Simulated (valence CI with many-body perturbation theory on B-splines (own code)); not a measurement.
# Bh XXXVII: what the settings do

Computed by valence CI with perturbative core correlation (CI+MBPT): three valence electrons over a frozen Dirac-Fock core [Xe] 4f14, radial functions for each j: 6 s, 6 p, 5 d, 5 f, 1 g, with the one-electron correlation potential Σ1 (screened to all orders), the two-electron term Σ2, the three-electron term Σ3, Breit, model QED; selected single and double excitations, second order for the rest, scaled by the run's own slope (own B-spline code, finite nucleus).

No measured spectrum was set against this ion. As an estimate, large intervals hold to a few tenths of a per cent, small ones and those within an open d or f shell to about a per cent. Only levels of the ground parity were solved; by the run's estimate the other parity begins above the list, which can be wrong where configurations are misplaced.

The reference run has the lowest level (5d3/2^3) J=3/2 and an ionisation energy of 1238.69 eV. Its largest variational space holds 2251 state functions.

Levels are named by their leading jj configuration (3d3/2^4 stands for four electrons in 3d with j = 3/2), which in mixed levels can hold well under half, so a name can repeat and another be missing. Letters in brackets count levels of one name in rising energy.

Changed runs:
A. hole-hole ladder in Σ2 on → off
B. highest l in the core sums 6 → 3
C. Breit term on → off
D. correlating orbitals by l 3 3 3 3 1 → 2 2 1 1 0; natural orbitals for correlation on → off (bad on purpose)

Excitation energies of the reference run in cm⁻¹, and shifts in cm⁻¹:

| Level | Reference | A | B | C | D |
| --- | --- | --- | --- | --- | --- |
| (5d3/2^2 5d5/2) J=5/2 [a] | 223785 | -1200 | -120 | +3444 | -527 |
| (5d3/2^2 5d5/2) J=3/2 | 236523 | -600 | +2.7 | +3340 | -114 |
| (5d3/2^2 5d5/2) J=1/2 | 249979 | -7.9 | +33 | +3397 | +215 |
| (5d3/2^2 5d5/2) J=9/2 | 250062 | -1822 | +422 | +3812 | +334 |
| (5d3/2^2 5d5/2) J=7/2 | 250126 | -1181 | +233 | +3707 | +189 |
| (5d3/2^2 5d5/2) J=5/2 [b] | 306315 | +1094 | +545 | +3428 | +984 |
| (5d3/2 5d5/2^2) J=7/2 [a] | 469348 | -1481 | -298 | +6897 | -421 |
| (5d3/2 5d5/2^2) J=9/2 | 482523 | -1860 | -33 | +7148 | -94 |
| (5d3/2 5d5/2^2) J=3/2 [a] | 491567 | +283 | -304 | +6706 | -39 |
| (5d3/2 5d5/2^2) J=1/2 | 498750 | +433 | -320 | +6767 | +379 |
| (5d3/2 5d5/2^2) J=5/2 [a] | 499824 | -402 | +44 | +6742 | +147 |
| (5d3/2 5d5/2^2) J=11/2 | 505622 | -2287 | +448 | +7344 | +629 |
| Ionisation energy (eV) | 1238.69 | -0.25 | +0.28 | +1.05 | -0.12 |

Run times: 5 timed runs behind this needed 30 to 50 s of wall time each (median 49 s), on one thread of Arm Neoverse V2. The hosts were shared with other jobs.
